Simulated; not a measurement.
Ionisation ladder of uranium, from U22+ to U43+. Each ion is in the ground configuration listed by NIST, and IE = E(next ion) - E(this ion). All-electron calculation, scalar-relativistic Kohn-Sham, BLYP, spin-polarised, spherical densities, finite nucleus; open shells are filled with parallel spins first (spin-orbit coupling, left out, can overturn this in heavy ions); Fermi nuclear charge, rms radius 5.8571 fm. Program: a radial shooting solver on a logarithmic mesh with Libxc functionals.

U22+: configuration [Xe] 4f14 5d2; E (hartree) -27787.1621; IE, Delta-SCF (eV) 552.11; -e(HOMO) (eV) 538.04; HOMO 5d up; IE, NIST (eV) 557; kind theory; error (eV) -4.9
U23+: configuration [Xe] 4f14 5d1; E (hartree) -27766.8723; IE, Delta-SCF (eV) 581.04; -e(HOMO) (eV) 566.90; HOMO 5d up; IE, NIST (eV) 585; kind theory; error (eV) -4.0
U24+: configuration [Xe] 4f14; E (hartree) -27745.5195; IE, Delta-SCF (eV) 736.10; -e(HOMO) (eV) 720.79; HOMO 5p; IE, NIST (eV) 730; kind theory; error (eV) +6.1
U25+: configuration [Kr] 4d10 4f14 5s2 5p5; E (hartree) -27718.4684; IE, Delta-SCF (eV) 767.89; -e(HOMO) (eV) 752.58; HOMO 5p down; IE, NIST (eV) 770; kind theory; error (eV) -2.1
U26+: configuration [Kr] 4d10 4f14 5s2 5p4; E (hartree) -27690.2492; IE, Delta-SCF (eV) 799.74; -e(HOMO) (eV) 784.40; HOMO 5p down; IE, NIST (eV) 800; kind theory; error (eV) -0.3
U27+: configuration [Kr] 4d10 4f14 5s2 5p3; E (hartree) -27660.8591; IE, Delta-SCF (eV) 839.34; -e(HOMO) (eV) 823.50; HOMO 5p up; IE, NIST (eV) 840; kind theory; error (eV) -0.7
U28+: configuration [Kr] 4d10 4f14 5s2 5p2; E (hartree) -27630.0140; IE, Delta-SCF (eV) 872.29; -e(HOMO) (eV) 856.46; HOMO 5p up; IE, NIST (eV) 930; kind theory; error (eV) -57.7
U29+: configuration [Kr] 4d10 4f14 5s2 5p1; E (hartree) -27597.9578; IE, Delta-SCF (eV) 905.14; -e(HOMO) (eV) 889.42; HOMO 5p up; IE, NIST (eV) 970; kind theory; error (eV) -64.9
U30+: configuration [Kr] 4d10 4f14 5s2; E (hartree) -27564.6947; IE, Delta-SCF (eV) 1061.8; -e(HOMO) (eV) 1044.8; HOMO 5s; IE, NIST (eV) 1070; kind theory; error (eV) -8.2
U31+: configuration [Kr] 4d10 4f14 5s1; E (hartree) -27525.6725; IE, Delta-SCF (eV) 1101.0; -e(HOMO) (eV) 1083.6; HOMO 5s up; IE, NIST (eV) 1110; kind theory; error (eV) -9.0
U32+: configuration [Kr] 4d10 4f14; E (hartree) -27485.2132; IE, Delta-SCF (eV) 1295.3; -e(HOMO) (eV) 1264.6; HOMO 4f; IE, NIST (eV) 1210; kind theory; error (eV) +85.3
U33+: configuration [Kr] 4d10 4f13; E (hartree) -27437.6109; IE, Delta-SCF (eV) 1358.2; -e(HOMO) (eV) 1327.0; HOMO 4f down; IE, NIST (eV) 1290; kind theory; error (eV) +68.2
U34+: configuration [Kr] 4d10 4f12; E (hartree) -27387.6985; IE, Delta-SCF (eV) 1422.1; -e(HOMO) (eV) 1390.4; HOMO 4f down; IE, NIST (eV) 1370; kind theory; error (eV) +52.1
U35+: configuration [Kr] 4d10 4f11; E (hartree) -27335.4388; IE, Delta-SCF (eV) 1486.9; -e(HOMO) (eV) 1454.8; HOMO 4f down; IE, NIST (eV) 1440; kind theory; error (eV) +46.9
U36+: configuration [Kr] 4d10 4f10; E (hartree) -27280.7956; IE, Delta-SCF (eV) 1552.7; -e(HOMO) (eV) 1520.2; HOMO 4f down; IE, NIST (eV) 1520; kind theory; error (eV) +32.7
U37+: configuration [Kr] 4d10 4f9; E (hartree) -27223.7331; IE, Delta-SCF (eV) 1619.5; -e(HOMO) (eV) 1586.5; HOMO 4f down; IE, NIST (eV) 1590; kind theory; error (eV) +29.5
U38+: configuration [Kr] 4d10 4f8; E (hartree) -27164.2167; IE, Delta-SCF (eV) 1687.2; -e(HOMO) (eV) 1653.8; HOMO 4f down; IE, NIST (eV) 1670; kind theory; error (eV) +17.2
U39+: configuration [Kr] 4d10 4f7; E (hartree) -27102.2127; IE, Delta-SCF (eV) 1772.7; -e(HOMO) (eV) 1738.3; HOMO 4f up; IE, NIST (eV) 1750; kind theory; error (eV) +22.7
U40+: configuration [Kr] 4d10 4f6; E (hartree) -27037.0668; IE, Delta-SCF (eV) 1843.3; -e(HOMO) (eV) 1808.5; HOMO 4f up; IE, NIST (eV) 1830; kind theory; error (eV) +13.3
U41+: configuration [Kr] 4d10 4f5; E (hartree) -26969.3251; IE, Delta-SCF (eV) 1914.9; -e(HOMO) (eV) 1879.6; HOMO 4f up; IE, NIST (eV) 1910; kind theory; error (eV) +4.9
U42+: configuration [Kr] 4d10 4f4; E (hartree) -26898.9529; IE, Delta-SCF (eV) 1987.4; -e(HOMO) (eV) 1951.7; HOMO 4f up; IE, NIST (eV) 1990; kind theory; error (eV) -2.6
U43+: configuration [Kr] 4d10 4f3; E (hartree) -26825.9163; IE, Delta-SCF (eV) 2060.8; -e(HOMO) (eV) 2024.7; HOMO 4f up; IE, NIST (eV) 2070; kind theory; error (eV) -9.2

Reference values: NIST Atomic Spectra Database (exp. = measured, semi-emp. = semi-empirical, theory = theoretical value adopted there). The ionisation energy per charge of the ion left behind rises most, in proportion, at U24+ ([Xe] 4f14), from 24.210 to 29.444 eV. Open shells are spherical and high-spin; term and fine-structure splittings are not resolved. Spin-orbit splitting is averaged out at the scalar-relativistic level.

Run times: 23 timed runs behind this needed 0.22 to 0.29 s of wall time each (median 0.23 s), on one thread (processor not recorded).
